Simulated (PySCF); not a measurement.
Job file and geometry (Å, from PBE0-D3(BJ)/def2-SVP) of an NMR shielding run on Cu(SMe2)I (C[S](C)->[Cu][I], C2H6CuIS), GIAO PBE0/pcSseg-1 Cu:pcSseg-2 I:def2-TZVP NMR shielding, core potentials past Kr, else non-relativistic, gas phase in PySCF 2.14.0, density-fitted response routines; density fitting, a coarse starting grid and PySCF grid level 2 are the driver's defaults:

```
$ OMP_NUM_THREADS=1 python probes_run.py task.json out

{"job": {"kind": "nmr", "xc": "PBE0", "basis": {"default": "pcSseg-1", "Cu": "pcSseg-2", "I": "def2-TZVP"}}, "charge": 0, "multiplicity": 1}
Cu    -0.861035     0.557938    -1.864835
S     -0.737067     0.476767     0.342607
C      0.947716     1.044959     0.677503
C     -0.571624    -1.292770     0.676960
H      1.675439     0.512710     0.050294
H      1.178194     0.904458     1.743026
H      0.976236     2.116173     0.438194
H      0.207932    -1.743015     0.048066
H     -0.346928    -1.447036     1.741825
H     -1.539715    -1.753323     0.440061
I     -0.831078     0.537629    -4.262811
```

**Question.** Write the output of this run.

**Answer.** 
```
coarse grid: 46976 points
cycle   1  E = -2406.2822887312  dE = -3.289e+01  |g| = 9.810e+00  |ddm| = 1.926e+01
cycle   2  E = -2290.3315124318  dE =  1.160e+02  |g| = 1.908e+01  |ddm| = 1.902e+01
cycle   3  E = -2399.8621495675  dE = -1.095e+02  |g| = 6.947e+00  |ddm| = 1.908e+01
cycle   4  E = -2335.3142260555  dE =  6.455e+01  |g| = 1.562e+01  |ddm| = 1.857e+01
cycle   5  E = -2405.0767770669  dE = -6.976e+01  |g| = 5.663e+00  |ddm| = 1.545e+01
cycle   6  E = -2414.9067174754  dE = -9.830e+00  |g| = 1.978e+00  |ddm| = 8.536e+00
cycle   7  E = -2415.7823217949  dE = -8.756e-01  |g| = 6.715e-01  |ddm| = 3.127e+00
cycle   8  E = -2415.8606862121  dE = -7.836e-02  |g| = 3.079e-01  |ddm| = 1.017e+00
cycle   9  E = -2415.8747922272  dE = -1.411e-02  |g| = 1.440e-01  |ddm| = 3.318e-01
cycle  10  E = -2415.8777300402  dE = -2.938e-03  |g| = 5.141e-02  |ddm| = 8.810e-02
cycle  11  E = -2415.8784373246  dE = -7.073e-04  |g| = 2.434e-02  |ddm| = 8.440e-02
cycle  12  E = -2415.8785455814  dE = -1.083e-04  |g| = 5.515e-03  |ddm| = 1.889e-02
cycle  13  E = -2415.8785501592  dE = -4.578e-06  |g| = 2.728e-03  |ddm| = 5.635e-03
final grid: 93480 points
cycle  14  E = -2415.8784963756  dE =  2.061e-06  |g| = 6.152e-03  |ddm| = 3.489e-03
cycle  15  E = -2415.8784776759  dE =  1.870e-05  |g| = 1.742e-02  |ddm| = 6.834e-03
cycle  16  E = -2415.8784991286  dE = -2.145e-05  |g| = 1.551e-03  |ddm| = 5.177e-03
cycle  17  E = -2415.8784995333  dE = -4.048e-07  |g| = 9.684e-05  |ddm| = 1.020e-03
cycle  18  E = -2415.8784995346  dE = -1.302e-09  |g| = 1.661e-05  |ddm| = 7.893e-05
cycle  19  E = -2415.8784995347  dE = -4.593e-11  |g| = 4.622e-06  |ddm| = 2.094e-05
converged SCF energy = -2415.8784995347

GIAO shielding tensors (ppm)
atom      isotropic    diamagn.    paramagn.     s11        s22        s33       span
  0 Cu    1274.354    2408.029   -1133.675    704.726    805.830   2312.505   1607.779
  1 S      597.796    1056.619    -458.823    474.324    572.944    746.119    271.794
  2 C      160.255     250.605     -90.349    143.758    152.210    184.798     41.040
  3 C      160.357     250.594     -90.237    143.945    152.287    184.841     40.896
  4 H       28.745      29.810      -1.065     22.974     28.273     34.988     12.014
  5 H       29.075      28.994       0.081     23.514     25.960     37.751     14.237
  6 H       28.906      28.585       0.321     23.609     26.608     36.502     12.892
  7 H       28.750      29.810      -1.061     22.966     28.288     34.995     12.029
  8 H       29.080      28.992       0.089     23.518     25.962     37.762     14.244
  9 H       28.911      28.580       0.331     23.618     26.598     36.516     12.898
 10 I          nan         nan         nan        nan        nan        nan        nan
```

**Question.** Turn these shieldings into chemical shifts. References, each an isolated molecule treated in the same way: 33S (σ = 495.66 ppm) against CS2; 13C (σ = 184.41 ppm) and 1H (σ = 31.27 ppm) vs TMS.

**Answer.** Averaging equivalent atoms: S 1: -102; C 2/3: 24.1; H 4/5/6/7/8/9: 2.36 ppm. No reference was computed at this level for Cu, I. 

I is described by an effective core potential, so it has no shielding of its own here; spin–orbit effects on the atoms bonded to it, which can be large, are absent, and the values of these neighbours are rough.

Size and cost of the density-fitted run: 211 basis functions, 2.2 min wall time (110 s CPU) on 1 thread of an Intel Xeon, shared host; peak memory 1.2 GiB.
